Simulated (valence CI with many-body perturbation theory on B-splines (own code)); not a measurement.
**Level structure of Ts111+**

Calculated by valence CI with perturbative core correlation (CI+MBPT): four valence electrons over a frozen Dirac-Fock core [He], radial functions for each j: 11 s, 11 p, 10 d, 8 f, 5 g, 2 h, with the one-electron correlation potential Σ1 (screened to all orders), the two-electron term Σ2, the three-electron term Σ3, Breit, model QED; selected single and double excitations, second order for the rest, scaled by the run's own slope (own B-spline code, finite nucleus).

The last digits are not significant, and no measured levels were compared; by estimate large intervals hold to a few tenths of a per cent, small ones and those within an open d or f shell to about a per cent. Among the levels kept, up to 1500 cm⁻¹ of a level comes from second order outside the variational space, and about a tenth of that is noise between levels of different J, which matters for small intervals. The start configuration was taken from a lighter ion of the sequence.

Levels 1 to 45 of 47, with energies above the lowest level, (2s^2 2p1/2^2) J=0. "Leading %" is the weight of the configuration and term that name the level; weights of strongly mixed levels are sums over their largest components and can fall short, so below about 35 % the name and the second component can differ from the true leading terms, or belong to a minority configuration. In the jj column 3d3/2^4 stands for four electrons in 3d with j = 3/2.

```csv
No.,Configuration,Term,J,E (Ry),Leading %,Second component,Leading jj,g
1,2s2 2p2,3P,0,0.0,67,33 % 2s2 2p2 1S,2s^2 2p1/2^2 (100 %),
2,2s2 2p2,3P,1,1064.8,100,,2s^2 2p1/2 2p3/2 (100 %),1.422
3,2s2 2p2,1D,2,1065.2,66,34 % 2s2 2p2 3P,2s^2 2p1/2 2p3/2 (100 %),1.056
4,2s 2p3,3P°,2,1098.9,50,23 % 2s 2p3 5S°,2s 2p1/2^2 2p3/2 (100 %),1.396
5,2s 2p3,1P°,1,1112.2,33,28 % 2s 2p3 3D°,2s 2p1/2^2 2p3/2 (100 %),1.083
6,2s2 2p2,3P,2,2143.0,65,33 % 2s2 2p2 1D,2s^2 2p3/2^2 (98 %),1.237
7,2s2 2p2,1S,0,2152.6,66,33 % 2s2 2p2 3P,2s^2 2p3/2^2 (98 %),
8,2s 2p3,5S°,2,2163.9,52,44 % 2s 2p3 3D°,2s 2p1/2 2p3/2^2 (100 %),1.494
9,2s 2p3,3D°,3,2166.0,100,,2s 2p1/2 2p3/2^2 (100 %),1.217
10,2s 2p3,3P°,0,2179.5,100,,2s 2p1/2 2p3/2^2 (100 %),
11,2s 2p3,1D°,2,2181.7,74,22 % 2s 2p3 3D°,2s 2p1/2 2p3/2^2 (100 %),0.972
12,2s 2p3,3P°,1,2182.0,47,23 % 2s 2p3 1P°,2s 2p1/2 2p3/2^2 (100 %),1.200
13,2s 2p3,3S°,1,2182.2,40,31 % 2s 2p3 3D°,2s 2p1/2 2p3/2^2 (100 %),1.245
14,2p4,3P,2,2218.6,66,33 % 2p4 1D,2p1/2^2 2p3/2^2 (98 %),1.240
15,2p4,1S,0,2228.3,65,33 % 2p4 3P,2p1/2^2 2p3/2^2 (98 %),
16,2s2 2p 3s,3P°,0,2575.8,99,,2s^2 2p1/2 3s (99 %),
17,2s2 2p 3s,3P°,1,2575.8,67,33 % 2s2 2p 3s 1P°,2s^2 2p1/2 3s (100 %),1.222
18,2s2 2p 3p,3D,1,2583.9,74,22 % 2s2 2p 3p 1P,2s^2 2p1/2 3p1/2 (100 %),0.553
19,2s2 2p 3p,3P,0,2594.3,64,32 % 2s2 2p 3p 1S,2s^2 2p1/2 3p1/2 (96 %),
20,2s 2p2 3s,5P,1,2608.0,38,33 % 2s 2p2 3s 3S,2s 2p1/2^2 3s (100 %),1.898
21,2s 2p2 3s,3P,0,2616.0,64,32 % 2s 2p2 3s 1S,2s 2p1/2^2 3s (96 %),
22,2s 2p2 3p,3P°,1,2618.1,33,19 % 2s 2p2 3p 5D°,2s 2p1/2^2 3p1/2 (100 %),1.230
23,2s 2p2 3p,3P°,0,2619.1,55,38 % 2s 2p2 3p 5D°,2s 2p1/2^2 3p1/2 (99 %),
24,2s2 2p 3p,3D,2,2902.4,50,33 % 2s2 2p 3p 1D,2s^2 2p1/2 3p3/2 (100 %),1.095
25,2s2 2p 3p,3P,1,2902.8,50,30 % 2s2 2p 3p 3S,2s^2 2p1/2 3p3/2 (100 %),1.488
26,2s2 2p 3d,3F°,2,2910.9,75,20 % 2s2 2p 3d 1D°,2s^2 2p1/2 3d3/2 (100 %),0.693
27,2s2 2p 3d,3D°,1,2912.7,50,33 % 2s2 2p 3d 1P°,2s^2 2p1/2 3d3/2 (100 %),0.821
28,2s 2p2 3p,3P°,2,2934.8,38,17 % 2s 2p2 3p 5P°,2s 2p1/2^2 3p3/2 (100 %),1.434
29,2s 2p2 3p,3D°,1,2936.3,28,22 % 2s 2p2 3p 1P°,2s 2p1/2^2 3p3/2 (100 %),1.148
30,2s 2p2 3d,3D,2,2943.4,30,16 % 2s 2p2 3d 3F,2s 2p1/2^2 3d3/2 (100 %),1.035
31,2s 2p2 3d,3D,1,2943.5,50,32 % 2s 2p2 3d 5F,2s 2p1/2^2 3d3/2 (100 %),0.481
32,2s2 2p 3d,3F°,3,2971.7,45,33 % 2s2 2p 3d 1F°,2s^2 2p1/2 3d5/2 (100 %),1.052
33,2s2 2p 3d,3P°,2,2971.7,48,36 % 2s2 2p 3d 3D°,2s^2 2p1/2 3d5/2 (100 %),1.271
34,2s 2p2 3d,3D,3,3002.9,40,15 % 2s 2p2 3d 5D,2s 2p1/2^2 3d5/2 (100 %),1.278
35,2s 2p2 3d,3D,2,3004.7,27,23 % 2s 2p2 3d 3F,2s 2p1/2^2 3d5/2 (100 %),1.043
36,2s 2p3,3P°,2,3253.6,50,22 % 2s 2p3 5S°,2s 2p3/2^3 (100 %),1.385
37,2s 2p3,1P°,1,3266.9,34,27 % 2s 2p3 3D°,2s 2p3/2^3 (100 %),1.089
38,2p4,3P,1,3292.7,100,,2p1/2 2p3/2^3 (100 %),1.422
39,2p4,1D,2,3293.1,67,33 % 2p4 3P,2p1/2 2p3/2^3 (100 %),1.054
40,2s2 2p 4s,3P°,0,3426.9,100,,2s^2 2p1/2 4s (100 %),
41,2s2 2p 4s,3P°,1,3427.1,67,33 % 2s2 2p 4s 1P°,2s^2 2p1/2 4s (100 %),1.236
42,2s2 2p 4p,3D,1,3430.1,74,22 % 2s2 2p 4p 1P,2s^2 2p1/2 4p1/2 (100 %),0.567
43,2s2 2p 4p,3P,0,3433.1,67,33 % 2s2 2p 4p 1S,2s^2 2p1/2 4p1/2 (100 %),
44,2s 2p2 4s,5P,1,3458.8,38,33 % 2s 2p2 4s 3S,2s 2p1/2^2 4s (100 %),1.914
45,2s 2p2 4s,3P,0,3460.9,67,33 % 2s 2p2 4s 1S,2s 2p1/2^2 4s (100 %),
```

Where two levels of one J and parity lie close, their mixing, g and order are uncertain.

The ionisation energy to 2s2 2p 2P°_1/2 of the next ion comes out as 59798 eV. All 47 levels together are meant to be complete up to 3548.5 Ry.

The run behind this took 2.1 min of wall time on one thread of Intel Xeon Platinum 8259CL (Skylake/Cascade Lake). The host was shared with other jobs.
